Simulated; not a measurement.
Reactions of CH6O2SiZn, SMILES `C[O][Zn][O][SiH3]`.

Gas-phase electronic energies from the program, PBE0-D4/def2-TZVP geometries. CBS: MP2 limit from def2 TZ/QZ plus the TZ coupled-cluster correction, frozen cores. This one scheme is used for every species. For Mg, Sc outer-core shells are correlated without core-valence functions, which leaves a few kJ/mol of doubt a bond. Scalar relativity is left out up to krypton. One conformer a species, not always the lowest.

(1) Order these by ΔE at CCSD(T)/CBS, lowest first. (Best estimate.)
A. `C[O][Zn][O][SiH3]` + `[OH][Sc]([Cl])[Cl]` → `[SiH3][O][Sc]([Cl])[Cl]` + `C[O][Zn][OH]`
B. `C[O][Zn][O][SiH3]` + `[CH3][AlH2]` → `[AlH2][CH2][SiH3]` + `C[O][Zn][OH]`
C. `C[O][Zn][O][SiH3]` + `C=C(O)Cl` → `C=C(Cl)O[SiH3]` + `C[O][Zn][OH]`
D. `C[O][Zn][O][SiH3]` + `[CH3][Al]([NH2])[Cl]` → `C[NH][Al]([CH3])[Cl]` + `[OH][Zn][O][SiH3]`
E. `C[O][Zn][O][SiH3]` + `CNCF` → `CN([SiH3])CF` + `C[O][Zn][OH]`
F. `C[O][Zn][O][SiH3]` + `OCS[SiH3]` → `COCS[SiH3]` + `[OH][Zn][O][SiH3]`
G. `C[O][Zn][O][SiH3]` + `[OH][Mg][Cl]` → `[SiH3][O][Mg][Cl]` + `C[O][Zn][OH]`
H. `C[O][Zn][O][SiH3]` + `CC(C)=N` → `CC(C)=N[SiH3]` + `C[O][Zn][OH]`

Largest T1 diagnostic: 0.017, for `C[O][Zn][OH]`.

## Answers

(1) F (-35.2 kJ/mol), D (-23.9 kJ/mol), G (-14.1 kJ/mol), A (-2.9 kJ/mol), C (+19.6 kJ/mol), E (+66.8 kJ/mol), H (+80.7 kJ/mol), B (+96.0 kJ/mol).

Wall-clock times of runs on species here: PBE0-D4/def2-TZVP vibrational analysis (15 runs), 8.5 s to 4.8 min each. They ran on 2 to 4 threads of various AMD EPYC, Arm Neoverse and Intel Xeon processors (where recorded), plus one NVIDIA H100 GPU for one of the runs. Some shared hosts and GPUs; development build.
